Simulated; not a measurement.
Molecule: LiCl, net charge 0, singlet state. 
Coordinates optimised at B3LYP-D3(BJ)/def2-TZVP:
```xyz
2

Li     0.0000     0.0000    -1.7144
Cl     0.0000     0.0000     0.3025
```

Atomisation energy built up term by term with the program (kcal/mol; UHF references for open shells; valence terms freeze the core; atomic spin-orbit terms are left out; no core correlation term is included; no scalar relativity (X2C) term is included). CBS(X,Y): correlation extrapolated as X^-3; Hartree-Fock from the larger set.

```csv
term,basis,kcal/mol
Hartree-Fock,def2-QZVPPD,83.59
CCSD correlation,"CBS(def2-TZVPPD,def2-QZVPPD)",27.66
(T),"CBS(def2-TZVPPD,def2-QZVPPD)",2.20
sum: De,,113.5
```

(T) makes 1.9 % of the CCSD(T) atomisation energy; under 5 % is typical of single-reference molecules.
